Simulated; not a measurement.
Gas-phase electronic energies from the program, PBE0-D4/def2-TZVP geometries. CCSD(T)/CBS adds triple-zeta CCSD(T) − MP2 to the extrapolated MP2 energy (def2 sets, frozen cores). DFT in def2-TZVPP. One conformer a species, not always the lowest.

`C[CH2][AlH][CH3]` + `O[SiH]([SiH3])[O][AlH2]` → `C[CH2][AlH][AlH2]` + `CO[SiH](O)[SiH3]`  (redistribution)

```
        level  ΔE (kJ/mol)
       B97M-V        263.9
MP2/CBS(def2)        280.4
```

**Question.** What does CCSD(T)/CBS give? (An estimate is asked.)

**Answer.** Computed: +261.1 kJ/mol. The listed levels differ from it by 2.8, 19.3 kJ/mol.

Largest T1 diagnostic among the species: 0.013.

Leaving LDA and LC-ωPBE aside and taking each functional with its dispersion term where it has one, the values, not all of them listed here, spread over 35.7 kJ/mol, from revPBE-D4 to ωB97M-V. LDA lies +4.0 kJ/mol from PBE without D4. From PBE to PBE0 (25 % exact exchange), in def2-TZVPP and without D4, ΔE moves by +7.0 kJ/mol. At CCSD(T), def2-SVP lies −14.9 kJ/mol from the extrapolated value and def2-TZVPP −5.1 kJ/mol.

CCSD(T)/CBS has its own doubt, a few kJ/mol and more with outer-core shells, so smaller differences from it don't rank the levels.

Wall-clock times of runs on species here (12 to 13 atoms): revPBE-D4/def2-TZVPP single point (4 runs), 1.6 to 3.8 s each; CCSD(T)/def2-TZVPP single point (4 runs), 52 s to 11 min each. They ran on 2 to 4 threads of Arm Neoverse V1 or Intel Xeon at 2.8 GHz (where recorded). Some hosts were shared with other jobs. The program was a development build.
